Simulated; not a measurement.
Relaxation of H5NSi2 (drawn as [SiH2]=N[SiH3]). Method: PBE/def2-TZVP, restricted.

Input:
```yaml
crystal:
  periodic: [false, false, false]
  atoms:
    - { symbol: N, position_ang: [0.2223, -0.4813, -0.7976] }
    - { symbol: Si, position_ang: [1.6276, 0.0602, -0.2335] }
    - { symbol: Si, position_ang: [-1.2853, -0.1225, 0.0671] }
    - { symbol: H, position_ang: [2.8726, -0.2409, -0.9552] }
    - { symbol: H, position_ang: [1.6724, 0.8563, 1.0027] }
    - { symbol: H, position_ang: [-1.2172, -0.6781, 1.4272] }
    - { symbol: H, position_ang: [-2.4163, -0.7276, -0.6515] }
    - { symbol: H, position_ang: [-1.4762, 1.3339, 0.1409] }
basis:
  gaussian: { orbitals: def2-TZVP }
hamiltonian:
  xc: pbe
magnetization:
  spin_polarized: false
relax:
  f_tol: 0.004
  max_steps: 150
  escape_saddle: false
```

Output:

```
[...]
mean field: 0.39 GiB planned
mean field evaluation 1: about -17302.9129 eV, gradient 8.1e1 eV
mean field evaluation 2: about -17162.3242 eV, gradient 1.7e2 eV
mean field evaluation 4: about -17316.5914 eV, gradient 1.1e1 eV
mean field evaluation 8: about -17316.8981 eV, gradient 1.2e-1 eV
mean field evaluation 16: about -17316.8858 eV, gradient 1.5e-4 eV
mean field -17316.88579183 eV, -636.3838150428 hartree, gradient 4.0e-5 eV, S^2 0.000000; 0 other end points of the search recorded, 0 dependent functions left out
the calculation of the forces begins
reference -17316.88583566 eV, -636.3838166537 hartree; 20, 20 occupied and 115, 115 virtual orbitals, 879 factors
relax step   1: F+E_penalty+E_count = -17316.88579183 eV  Δ(F+E_penalty+E_count) = +0.000e0 eV  max|allowed force component| = 1.086e0 eV/Å  Δτ_max = 0.0000 Å  (27 SCF iters, accepted)
these checks for a lower state are left out or cut short: starts, cluster_reference, orbital_swaps, neighbouring_geometries, increment
integrals: 0.05 GiB planned
879 factors; their error is unknown
mean field: 0.39 GiB planned
mean field -17316.97670779 eV, -636.3871561428 hartree, gradient 1.5e-5 eV, S^2 0.000000; 0 other end points of the search recorded, 0 dependent functions left out
the calculation of the forces begins
reference -17316.97675181 eV, -636.3871577607 hartree; 20, 20 occupied and 115, 115 virtual orbitals, 879 factors
relax step   2: F+E_penalty+E_count = -17316.97670779 eV  Δ(F+E_penalty+E_count) = -9.092e-2 eV  max|allowed force component| = 4.830e-1 eV/Å  Δτ_max = 0.1325 Å  (27 SCF iters, accepted)
these checks for a lower state are left out or cut short: starts, cluster_reference, orbital_swaps, neighbouring_geometries, increment
integrals: 0.05 GiB planned
879 factors; their error is unknown
mean field: 0.39 GiB planned
mean field evaluation 32: about -17317.0295 eV, gradient 1.2e-5 eV
mean field -17317.02954599 eV, -636.3890979109 hartree, gradient 1.2e-5 eV, S^2 0.000000; 0 other end points of the search recorded, 0 dependent functions left out
the calculation of the forces begins
reference -17317.02959039 eV, -636.3890995427 hartree; 20, 20 occupied and 115, 115 virtual orbitals, 879 factors
relax step   3: F+E_penalty+E_count = -17317.02954599 eV  Δ(F+E_penalty+E_count) = -5.284e-2 eV  max|allowed force component| = 4.657e-1 eV/Å  Δτ_max = 0.1963 Å  (28 SCF iters, accepted)
these checks for a lower state are left out or cut short: starts, cluster_reference, orbital_swaps, neighbouring_geometries, increment
integrals: 0.05 GiB planned
879 factors; their error is unknown
mean field: 0.39 GiB planned
mean field -17317.04882350 eV, -636.3898063462 hartree, gradient 1.3e-5 eV, S^2 0.000000; 0 other end points of the search recorded, 0 dependent functions left out
the calculation of the forces begins
reference -17317.04886802 eV, -636.3898079823 hartree; 20, 20 occupied and 115, 115 virtual orbitals, 879 factors
relax step   4: F+E_penalty+E_count = -17317.04882350 eV  Δ(F+E_penalty+E_count) = -1.928e-2 eV  max|allowed force component| = 2.668e-1 eV/Å  Δτ_max = 0.1950 Å  (28 SCF iters, accepted)
these checks for a lower state are left out or cut short: starts, cluster_reference, orbital_swaps, neighbouring_geometries, increment
integrals: 0.05 GiB planned
879 factors; their error is unknown
mean field: 0.39 GiB planned
mean field -17317.05403746 eV, -636.3899979559 hartree, gradient 1.5e-5 eV, S^2 0.000000; 0 other end points of the search recorded, 0 dependent functions left out
the calculation of the forces begins
reference -17317.05408179 eV, -636.3899995850 hartree; 20, 20 occupied and 115, 115 virtual orbitals, 879 factors
relax step   5: F+E_penalty+E_count = -17317.05403746 eV  Δ(F+E_penalty+E_count) = -5.214e-3 eV  max|allowed force component| = 1.858e-1 eV/Å  Δτ_max = 0.0538 Å  (27 SCF iters, accepted)
these checks for a lower state are left out or cut short: starts, cluster_reference, orbital_swaps, neighbouring_geometries, increment
integrals: 0.05 GiB planned
879 factors; their error is unknown
mean field: 0.39 GiB planned
mean field -17317.06512288 eV, -636.3904053375 hartree, gradient 1.7e-5 eV, S^2 0.000000; 0 other end points of the search recorded, 0 dependent functions left out
the calculation of the forces begins
reference -17317.06516709 eV, -636.3904069622 hartree; 20, 20 occupied and 115, 115 virtual orbitals, 879 factors
relax step   6: F+E_penalty+E_count = -17317.06512288 eV  Δ(F+E_penalty+E_count) = -1.109e-2 eV  max|allowed force component| = 2.720e-1 eV/Å  Δτ_max = 0.1279 Å  (28 SCF iters, accepted)
these checks for a lower state are left out or cut short: starts, cluster_reference, orbital_swaps, neighbouring_geometries, increment
integrals: 0.05 GiB planned
879 factors; their error is unknown
mean field: 0.39 GiB planned
mean field -17317.06710585 eV, -636.3904782103 hartree, gradient 2.0e-5 eV, S^2 0.000000; 0 other end points of the search recorded, 0 dependent functions left out
the calculation of the forces begins
reference -17317.06715011 eV, -636.3904798367 hartree; 20, 20 occupied and 115, 115 virtual orbitals, 879 factors
relax step   7: F+E_penalty+E_count = -17317.06710585 eV  Δ(F+E_penalty+E_count) = -1.983e-3 eV  max|allowed force component| = 5.208e-2 eV/Å  Δτ_max = 0.0420 Å  (28 SCF iters, accepted)
these checks for a lower state are left out or cut short: starts, cluster_reference, orbital_swaps, neighbouring_geometries, increment
integrals: 0.05 GiB planned
879 factors; their error is unknown
mean field: 0.39 GiB planned
mean field evaluation 64: about -17317.0673 eV, gradient 1.2e-5 eV
mean field -17317.06731928 eV, -636.3904860536 hartree, gradient 2.1e-5 eV, S^2 0.000000; 0 other end points of the search recorded, 0 dependent functions left out
the calculation of the forces begins
reference -17317.06736352 eV, -636.3904876797 hartree; 20, 20 occupied and 115, 115 virtual orbitals, 879 factors
relax step   8: F+E_penalty+E_count = -17317.06731928 eV  Δ(F+E_penalty+E_count) = -2.134e-4 eV  max|allowed force component| = 1.149e-2 eV/Å  Δτ_max = 0.0177 Å  (27 SCF iters, accepted)
these checks for a lower state are left out or cut short: starts, cluster_reference, orbital_swaps, neighbouring_geometries, increment
integrals: 0.05 GiB planned
879 factors; their error is unknown
mean field: 0.39 GiB planned
mean field -17317.06737977 eV, -636.3904882768 hartree, gradient 2.1e-5 eV, S^2 0.000000; 0 other end points of the search recorded, 0 dependent functions left out
the calculation of the forces begins
reference -17317.06742403 eV, -636.3904899031 hartree; 20, 20 occupied and 115, 115 virtual orbitals, 879 factors
relax step   9: F+E_penalty+E_count = -17317.06737977 eV  Δ(F+E_penalty+E_count) = -6.050e-5 eV  max|allowed force component| = 8.917e-3 eV/Å  Δτ_max = 0.0177 Å  (28 SCF iters, accepted)
these checks for a lower state are left out or cut short: starts, cluster_reference, orbital_swaps, neighbouring_geometries, increment
integrals: 0.05 GiB planned
879 factors; their error is unknown
mean field: 0.39 GiB planned
mean field -17317.06738477 eV, -636.3904884603 hartree, gradient 5.5e-6 eV, S^2 0.000000; 0 other end points of the search recorded, 0 dependent functions left out
the calculation of the forces begins
reference -17317.06742902 eV, -636.3904900867 hartree; 20, 20 occupied and 115, 115 virtual orbitals, 879 factors
relax step  10: F+E_penalty+E_count = -17317.06738477 eV  Δ(F+E_penalty+E_count) = -4.994e-6 eV  max|allowed force component| = 3.658e-3 eV/Å  Δτ_max = 0.0040 Å  (22 SCF iters, accepted)
integrals: 0.05 GiB planned
879 factors; their error is unknown
mean field: 0.39 GiB planned
mean field evaluation 96: about -17317.0674 eV, gradient 1.2e-3 eV
mean field -17317.06738477 eV, -636.3904884603 hartree, gradient 5.6e-6 eV, S^2 0.000000; 1 other end points of the search recorded, 0 dependent functions left out
the calculation of the forces begins
reference -17317.06742902 eV, -636.3904900867 hartree; 20, 20 occupied and 115, 115 virtual orbitals, 879 factors
Total energy: -17317.06742902 eV, -636.3904900867 hartree
Atom 0 at     0.236387    -0.204047    -0.366901 Å, force    -0.000155     0.000961     0.000883 eV/Å
Atom 1 at     1.778787     0.113666    -0.179957 Å, force     0.000571    -0.000799    -0.003190 eV/Å
Atom 2 at    -1.411233    -0.126010     0.086893 Å, force    -0.001710    -0.003508    -0.003658 eV/Å
Atom 3 at     2.792506    -0.379049    -1.156213 Å, force    -0.000751     0.000831     0.002181 eV/Å
Atom 4 at     2.403768     0.903124     0.929916 Å, force     0.000215    -0.000279     0.000148 eV/Å
Atom 5 at    -1.630987    -0.739331     1.438318 Å, force    -0.000253     0.000107     0.001231 eV/Å
Atom 6 at    -2.276273    -0.862227    -0.889666 Å, force     0.001929     0.001650     0.002009 eV/Å
Atom 7 at    -1.893055     1.293873     0.137710 Å, force     0.000154     0.001036     0.000396 eV/Å
Dipole moment:     0.543939     0.115753     0.071716 e Å
```

Vibrations at the relaxed geometry, end of the output:

```
Total energy: -17317.06742891 eV, -636.3904900825 hartree
Atom 0 at     0.236387    -0.204047    -0.366901 Å, force    -0.000139     0.000975     0.000901 eV/Å
Atom 1 at     1.778787     0.113666    -0.179957 Å, force     0.000583    -0.000807    -0.003206 eV/Å
Atom 2 at    -1.411233    -0.126010     0.086893 Å, force    -0.001729    -0.003513    -0.003663 eV/Å
Atom 3 at     2.792506    -0.379049    -1.156213 Å, force    -0.000754     0.000828     0.002178 eV/Å
Atom 4 at     2.403768     0.903124     0.929916 Å, force     0.000208    -0.000277     0.000154 eV/Å
Atom 5 at    -1.630986    -0.739331     1.438318 Å, force    -0.000253     0.000108     0.001228 eV/Å
Atom 6 at    -2.276273    -0.862227    -0.889666 Å, force     0.001930     0.001652     0.002012 eV/Å
Atom 7 at    -1.893056     1.293873     0.137710 Å, force     0.000155     0.001033     0.000396 eV/Å
Dipole moment:     0.543939     0.115752     0.071715 e Å
Vibrations: -102.04 61.13 197.91 589.33 598.44 647.32 685.94 686.16 899.62 929.34 936.68 982.73 1323.05 2129.94 2132.53 2137.36 2146.99 2183.31 cm⁻¹, zero-point energy 1.194451 eV
```

Outcome: the intended bonds are there; first-order saddle, 102i cm⁻¹. The symmetry of the start probably held the run here. Following the imaginary mode down leads 2.70 kJ/mol lower, to a minimum (same bonds; Cs). Another start of this set ends 30.97 kJ/mol lower than that end (N1[SiH2][SiH2]1; C2v). Bonds are judged by distance (1.2 times the sum of covalent radii, 1.32 for bridging hydrogen, 1.5 where pieces are held stiffly; atoms across a flat four-ring of two O, N, S or halogen bridges, and doubly bridged s-block atoms, are not joined).
